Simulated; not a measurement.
Results of a calculation; reference values are marked as such.
All-electron atom: No XLV in [Kr] 4d10 4f12 (the NIST ground configuration). Level of theory: Dirac Kohn-Sham, LB94 model potential, spin-unpolarised, spherical densities, finite nucleus; open shells fill j = l - 1/2 first; Fermi nuclear charge, rms radius 5.9 fm (estimated from 0.836 A^(1/3) + 0.57 fm) (a radial shooting solver on a logarithmic mesh with Libxc functionals).

Unscreened Slater integrals over Kohn-Sham orbitals (hartree). Large and small components are both included. Empty in this configuration: 5s1/2.

F0(4f7/2,4f7/2): 3.2402
F2(4f7/2,4f7/2): 1.7174
F4(4f7/2,4f7/2): 1.1208
F6(4f7/2,4f7/2): 0.82000
F0(4f7/2,4f5/2): 3.2663
F2(4f7/2,4f5/2): 1.7270
F4(4f7/2,4f5/2): 1.1261
G2(4f7/2,4f5/2): 1.7036
G4(4f7/2,4f5/2): 1.1115
G6(4f7/2,4f5/2): 0.81312
F0(4f7/2,4d5/2): 3.0889
F2(4f7/2,4d5/2): 1.5344
F4(4f7/2,4d5/2): 0.99427
G1(4f7/2,4d5/2): 1.5810
G3(4f7/2,4d5/2): 1.0855
G5(4f7/2,4d5/2): 0.79568
F0(4f7/2,4d3/2): 3.1467
F2(4f7/2,4d3/2): 1.5730
G3(4f7/2,4d3/2): 1.1256
G5(4f7/2,4d3/2): 0.82176
F0(4f7/2,5s1/2): 2.1899
G3(4f7/2,5s1/2): 0.25362
F0(4f5/2,4f5/2): 3.2933
F2(4f5/2,4f5/2): 1.7379
F4(4f5/2,4f5/2): 1.1324
F0(4f5/2,4d5/2): 3.1108
F2(4f5/2,4d5/2): 1.5339
F4(4f5/2,4d5/2): 0.99025
G1(4f5/2,4d5/2): 1.5580
G3(4f5/2,4d5/2): 1.0704
G5(4f5/2,4d5/2): 0.78476
F0(4f5/2,4d3/2): 3.1701
F2(4f5/2,4d3/2): 1.5742
G1(4f5/2,4d3/2): 1.6569
G3(4f5/2,4d3/2): 1.1277
F0(4f5/2,5s1/2): 2.1977
G3(4f5/2,5s1/2): 0.24788
F0(4d5/2,4d5/2): 3.0069
F2(4d5/2,4d5/2): 1.5305
F4(4d5/2,4d5/2): 1.0382
F0(4d5/2,4d3/2): 3.0573
F2(4d5/2,4d3/2): 1.5491
G2(4d5/2,4d3/2): 1.5330
G4(4d5/2,4d3/2): 1.0404
F0(4d5/2,5s1/2): 2.1610
G2(4d5/2,5s1/2): 0.28309
F0(4d3/2,4d3/2): 3.1116
F2(4d3/2,4d3/2): 1.5742
F0(4d3/2,5s1/2): 2.1781
G2(4d3/2,5s1/2): 0.26444
F0(5s1/2,5s1/2): 1.8372

Time and hardware: the run behind this took 0.14 s of wall time on one thread (processor not recorded).
